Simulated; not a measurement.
Results of a calculation; reference values are marked as such.
Numerical settings for the radon ion Rn3+, [Hg] 6p3. Code: a radial shooting solver on a logarithmic mesh with Libxc functionals. Model: Dirac Kohn-Sham, LDA (Slater exchange, Perdew-Wang correlation), spin-unpolarised, spherical densities, point nucleus; open shells fill j = l - 1/2 first. The defaults (mesh step 0.008 in ln r, mesh end at 40 bohr or more with all orbitals vanishing there, Anderson mixing 0.5 over 9 steps, residual threshold near 1e-9 with the energy settled to 1e-9 hartree or 1e-11 of itself, here a cap of 71 iterations) give E = -23606.870 hartree and 6p3/2 at -33.131 eV in 14 iterations. Run on one thread of a shared host, so times are rough (Arm Neoverse V1): 0.2 s of CPU time, 0.2 s wall, 14 iterations on 2546 mesh points. Changes against that run (0 stands for a change within the tolerance of the run):

setting,iterations,converged,E (mhartree),e(6p3/2) (meV),CPU (s)
mesh step in ln r 0.003,14,yes,0,0,0.51
mesh step in ln r 0.03,14,yes,+0.0182,0,0.07
mesh step in ln r 0.012,14,yes,0,0,0.14
mesh end (bohr) 2,14,level above zero,+1.25e+04,+9.4e+04,0.15
mesh end (bohr) 12,14,yes,0,0,0.19
residual threshold 0.01,8,yes,0,+1.4,0.14
residual threshold 0.1,8,yes,0,+1.4,0.14
mixing 0.01,20,yes,0,0,0.27
"linear mixing, mixing 0.05",71,no,+0.393,-229,0.87
"linear mixing, mixing 0.2",71,no,0,0,0.7
mixing history 3,17,yes,0,0,0.22
iteration cap 5,5,no,+0.179,+10.3,0.09

Settled on a wrong energy, with an occupied level pushed above zero by the early mesh end: mesh end (bohr) 2 (+12.5 hartree). Apart from these: no run marked as converged misses the energy by more than 1 mhartree. A mesh that ends early acts as a hard wall.
